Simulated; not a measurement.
All-electron atom: Cm in [Rn] 5f7 6d1 7s2.

All-electron calculation, scalar-relativistic Kohn-Sham, PBE, spin-polarised, spherical densities, finite nucleus; open shells are filled with parallel spins first (spin-orbit coupling, left out, can overturn this in heavy ions); Fermi nuclear charge, rms radius 5.8153 fm. Program: a radial shooting solver on a logarithmic mesh with Libxc functionals.

Energy parts (Ry):
| part | energy |
|---|---|
| total | -62399.0307 |
| kinetic | 74666.0205 |
| electron-nucleus | -159111.1267 |
| Hartree | 23066.0349 |
| exchange-correlation | -1019.9594 |

Orbitals (lengths in bohr, moments of r in powers of bohr; <r^-3> diverges for s and p1/2; r(max) is where P^2 peaks):
orbital  occ.  eigenvalue (Ry)    r(max)  <r^-3>
1s down     1        -9459.400  0.007511       -
1s up       1        -9459.400  0.007511       -
2s up       1        -1798.440   0.04519       -
2s down     1        -1798.438   0.04519       -
2p up       3        -1471.828   0.03909   57040
2p down     3        -1471.825   0.03909   57040
3s up       1        -460.5275    0.1283       -
3s down     1        -460.4667    0.1282       -
3p up       3        -370.7405    0.1321   14070
3p down     3        -370.6765    0.1321   14070
3d up       5        -297.6588    0.1082    1502
3d down     5        -297.6084    0.1082    1502
4s up       1        -120.4293    0.2849       -
4s down     1        -120.3901    0.2849       -
4p up       3        -91.13262    0.3065    3785
4p down     3        -91.10023    0.3065    3783
4d up       5        -63.34163    0.3091   371.4
4d down     5        -63.30549    0.3092   371.3
4f up       7        -34.54466    0.2662   84.54
4f down     7        -34.48645    0.2664   84.53
5s up       1        -27.48653    0.5858       -
5s down     1        -27.29335    0.5849       -
5p up       3        -18.25991    0.6530   935.7
5p down     3        -18.00834    0.6515   945.8
5d up       5         -8.99034    0.7324   76.21
5d down     5         -8.68703    0.7297   77.21
6s up       1         -4.20628     1.231       -
6s down     1         -3.90945     1.236       -
6p up       3         -1.98458     1.478   150.8
6p down     3         -1.75686     1.494   141.6
5f up       7         -0.60251    0.9185   8.584
7s up       1         -0.35220     3.201       -
5f down     0         -0.29713    0.9164   8.274
7s down     1         -0.29293     3.352       -
6d up       1         -0.18064     2.202   4.426
6d down     0         -0.08923     2.374   3.106

The highest occupied level is 6d up at -2.458 eV. The configuration is held as typed, so some empty levels lie below it. For comparison, the ionisation energy in NIST's Atomic Spectra Database is 5.992 eV (measured). In exact Kohn-Sham theory the highest level is minus the ionisation energy, but local and semilocal functionals leave it too shallow, through self-interaction and a potential that decays too fast; potentials with the right tail come closer. Spin moment in Bohr magnetons: 8. The spin density at the nucleus is 3.21 e/bohr^3 (1s 0.12, 2s -3.40, 3s -23.69, 4s 23.10, 5s -90.44, 6s 65.16, 7s 32.37).

Cost: the calculation behind this took 0.27 s of wall time on one thread (processor not recorded).
